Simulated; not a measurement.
Reactions of CH6BNO (`CNBO`).

Program: an electronic-structure code. Geometries: PBE0-D4/def2-TZVP. ΔE: electronic, gas phase. CCSD(T)/CBS adds triple-zeta CCSD(T) − MP2 to the extrapolated MP2 energy (def2 sets, frozen cores). This one scheme is used for every species. Functionals use def2-TZVPP. Elements past krypton have def2 core potentials. For Sn, Zr outer-core shells are correlated without core-valence functions, which leaves a few kJ/mol of doubt a bond. One conformer a species, not always the lowest.

```tsv
reaction	CCSD(T)/CBS(def2) (eV)
`CNBO` + `[NH2][Sn][SH]` → `C[S][Sn][NH2]` + `NBO`	-0.15
`CNBO` + NH₃ → `CNBN` + H₂O	?
`CNBO` + `[OH][Zr]([OH])([OH])[SH]` → `C[O][Zr]([OH])([OH])[SH]` + `NBO`	0.10
`CNBO` + `BC` → `BCBO` + CH₃NH₂	1.09
`CNBO` + CH₃OH → `COBO` + CH₃NH₂	-0.19
`CNBO` + `O[SiH2][SiH3]` → `OBO[SiH2][SiH3]` + CH₃NH₂	?
```

Q: Fill in the missing values. (Best estimate.)

A: Computed: `CNBO` + NH₃ → `CNBN` + H₂O: +0.27 eV; `CNBO` + `O[SiH2][SiH3]` → `OBO[SiH2][SiH3]` + CH₃NH₂: -0.20 eV.

Largest T1 diagnostic: 0.017, for `[OH][Zr]([OH])([OH])[SH]`.

Wall-clock times of runs on species here: PBE0-D4/def2-TZVP vibrational analysis (16 runs), 0.8 s to 3.4 min each. They ran on 2 to 4 threads of various AMD EPYC, Arm Neoverse and Intel Xeon processors (where recorded), plus one NVIDIA H100 GPU for one of the runs. Some shared hosts and GPUs; development build.
